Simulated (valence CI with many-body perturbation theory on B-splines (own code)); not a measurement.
Results of a calculation; reference values are marked as such.
# From CI to CI+MBPT in Pa⁶⁰⁺

Method: configuration interaction combined with many-body perturbation theory (CI+MBPT): three valence electrons over a frozen Dirac-Fock core [Ar] 3d10, a basis of 11 s, 11 p, 9 d, 7 f, 5 g, 2 h, 1 i functions for each j, with the one-electron correlation potential Σ1 (screened to all orders), the two-electron term Σ2, the three-electron term Σ3, Breit, model QED; selected single and double excitations, second order for the rest (own B-spline code, finite nucleus).

The last digits are not significant, and no measured levels were compared; by estimate large intervals hold to a few tenths of a per cent, small ones and those within an open d or f shell to about a per cent.

Each rung adds one term. CI alone is the Dirac-Coulomb CI over the frozen core; QED comes last and gives the full result, which names the levels. Energies are above (4s^2 4p1/2) J=1/2 on the same rung, in × 10³ cm⁻¹.

Levels are named by their leading jj configuration (3d3/2^4 stands for four electrons in 3d with j = 3/2), which in mixed levels can hold well under half, so a name can repeat and another be missing. Letters in brackets count levels of one name in rising energy.

| Level | CI alone | + Σ1 | + Σ2 | + Σ3 | + Breit | Full |
| --- | --- | --- | --- | --- | --- | --- |
| (4s 4p1/2^2) J=1/2 | 1169.6 | 1168.1 | 1167.9 | 1168.0 | 1188.3 | 1164.8 |
| (4s^2 4p3/2) J=3/2 | 2421.2 | 2425.0 | 2426.6 | 2426.7 | 2400.7 | 2402.0 |
| (4s 4p1/2 4p3/2) J=3/2 [a] | 3432.0 | 3434.2 | 3440.2 | 3440.4 | 3434.4 | 3412.4 |
| (4s 4p1/2 4p3/2) J=5/2 | 3531.2 | 3533.5 | 3536.9 | 3537.1 | 3529.5 | 3507.6 |
| (4s 4p1/2 4p3/2) J=3/2 [b] | 3661.9 | 3664.2 | 3663.0 | 3663.1 | 3655.7 | 3634.3 |
| (4s 4p1/2 4p3/2) J=1/2 | 3684.3 | 3686.6 | 3682.0 | 3682.0 | 3676.1 | 3654.1 |
| (4s^2 4d3/2) J=3/2 | 4252.3 | 4253.3 | 4246.9 | 4246.9 | 4217.5 | 4212.3 |
| (4s^2 4d5/2) J=5/2 | 4732.2 | 4734.7 | 4730.2 | 4730.2 | 4691.2 | 4687.8 |
| (4p1/2^2 4p3/2) J=3/2 | 4825.6 | 4826.4 | 4823.8 | 4823.9 | 4836.4 | 4791.9 |
| (4s 4p1/2 4d3/2) J=3/2 [a] | 5166.7 | 5166.1 | 5170.3 | 5170.6 | 5160.6 | 5132.7 |
| (4s 4p1/2 4d3/2) J=5/2 | 5259.4 | 5258.8 | 5260.9 | 5261.1 | 5249.6 | 5221.9 |
| (4s 4p1/2 4d3/2) J=1/2 | 5406.3 | 5405.7 | 5400.1 | 5400.2 | 5390.3 | 5362.6 |
| (4s 4p1/2 4d3/2) J=3/2 [b] | 5431.2 | 5430.8 | 5425.0 | 5425.1 | 5415.0 | 5386.9 |
| (4s 4p1/2 4d5/2) J=5/2 [a] | 5759.1 | 5760.0 | 5759.7 | 5759.9 | 5740.8 | 5714.3 |
| (4s 4p1/2 4d5/2) J=7/2 | 5832.6 | 5833.6 | 5831.9 | 5832.1 | 5810.9 | 5784.5 |
| (4s 4p1/2 4d5/2) J=5/2 [b] | 5897.2 | 5898.2 | 5895.3 | 5895.3 | 5875.6 | 5849.0 |
| (4s 4p1/2 4d5/2) J=3/2 | 5916.5 | 5917.4 | 5912.3 | 5912.3 | 5894.3 | 5867.2 |
| (4s 4p3/2^2) J=5/2 | 5912.8 | 5918.8 | 5923.9 | 5924.1 | 5891.4 | 5870.8 |
| (4s 4p3/2^2) J=1/2 | 6097.6 | 6103.7 | 6104.4 | 6104.4 | 6072.9 | 6052.3 |

**Question.** How does the ionisation energy move along the ladder, and which term matters most?

**Answer.** CI alone 4167.2, + Σ1 4169.4, + Σ2 4169.5, + Σ3 4169.5, + Breit 4162.7, + QED 4162.3 eV. The largest step is Breit, -6.8 eV. NIST lists 4161 ± 10 eV (theoretical).

The calculation behind this took 1.8 min of wall time on one thread of Arm Neoverse V1. The host was shared with other jobs.
